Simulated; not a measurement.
Cm+, configuration [Xe] 4f14 5d10 5f7 6s1.75 6p6 7s2 7p0.25 (fractional occupations, a model configuration).

All-electron calculation, scalar-relativistic Kohn-Sham, r2SCAN, spin-polarised, spherical densities, finite nucleus; open shells are filled with parallel spins first (spin-orbit coupling, left out, can overturn this in heavy ions); meta-GGA in the generalised Kohn-Sham scheme; Fermi nuclear charge, rms radius 5.8153 fm. Program: a radial shooting solver on a logarithmic mesh with Libxc functionals.

Energy parts (eV):
part                       energy
total                  -849064.29
kinetic                1016084.28
electron-nucleus      -2164179.47
Hartree                 312909.08
exchange-correlation    -13878.18

Orbitals (lengths in bohr, moments of r in powers of bohr):
\begin{tabular}{lrrrr}
orbital & occ. & eigenvalue (eV) & <1/r> & <r^4> \\ \hline
1s up & 1 & -128852.7 & 132.6 & 1.558e-07 \\
1s down & 1 & -128852.7 & 132.6 & 1.558e-07 \\
2s up & 1 & -24542.37 & 31.31 & 0.00002087 \\
2s down & 1 & -24542.37 & 31.31 & 0.00002087 \\
2p up & 3 & -20081.99 & 25.51 & 0.00001987 \\
2p down & 3 & -20081.98 & 25.51 & 0.00001987 \\
3s up & 1 & -6307.591 & 11.51 & 0.0007330 \\
3s down & 1 & -6306.364 & 11.51 & 0.0007328 \\
3p up & 3 & -5077.901 & 9.888 & 0.0009046 \\
3p down & 3 & -5076.610 & 9.889 & 0.0009044 \\
3d up & 5 & -4075.253 & 9.115 & 0.0007043 \\
3d down & 5 & -4074.269 & 9.116 & 0.0007039 \\
4s up & 1 & -1665.617 & 5.030 & 0.01445 \\
4s down & 1 & -1665.023 & 5.027 & 0.01447 \\
4p up & 3 & -1263.210 & 4.383 & 0.02047 \\
4p down & 3 & -1262.824 & 4.381 & 0.02047 \\
4d up & 5 & -879.8452 & 3.955 & 0.02548 \\
4d down & 5 & -879.3608 & 3.954 & 0.02544 \\
4f up & 7 & -483.3220 & 3.612 & 0.02752 \\
4f down & 7 & -482.2937 & 3.611 & 0.02739 \\
5s up & 1 & -389.1814 & 2.282 & 0.2520 \\
5s down & 1 & -385.7223 & 2.297 & 0.2475 \\
5p up & 3 & -263.3422 & 1.960 & 0.4177 \\
5p down & 3 & -258.5219 & 1.975 & 0.4096 \\
5d up & 5 & -135.2765 & 1.643 & 0.8196 \\
5d down & 5 & -129.3254 & 1.656 & 0.8124 \\
5f up & 7 & -18.4256 & 1.116 & 5.878 \\
5f down & 0 & -12.6136 & 1.081 & 8.758 \\
6s up & 1 & -68.6613 & 0.9926 & 5.679 \\
6s down & 0.75 & -63.4984 & 0.9680 & 6.257 \\
6p up & 3 & -37.2944 & 0.7896 & 13.64 \\
6p down & 3 & -33.8636 & 0.7600 & 15.82 \\
6d up & 0 & -10.0144 & 0.4936 & 108.6 \\
6d down & 0 & -8.5700 & 0.4606 & 138.9 \\
7s up & 1 & -11.4209 & 0.3641 & 255.2 \\
7s down & 1 & -10.6537 & 0.3541 & 282.9 \\
7p up & 0.25 & -6.3805 & 0.2767 & 728.8 \\
7p down & 0 & -5.6534 & 0.2778 & 691.7 \\
\end{tabular}

The highest occupied level is 7p up at -6.381 eV. The configuration is held as typed, so some empty levels lie below it. Summed over all electrons, <r^2> = 82.74 bohr^2, which gives a Langevin (diamagnetic) susceptibility term of -65.5 x 10^-6 cm^3/mol. The spin density at the nucleus is 546.5 e/bohr^3 (1s 2.2, 2s -0.9, 3s -37.5, 4s 49.6, 5s -152.3, 6s 670.8, 7s 14.7). The density falls to 0.001 e/bohr^3 at r = 4.96 bohr. The electron density at the nucleus is 9.647e+06 e/bohr^3 (large components only). Spin moment in Bohr magnetons: 7.5.

The calculation behind this took 0.24 s on one thread (processor not recorded).
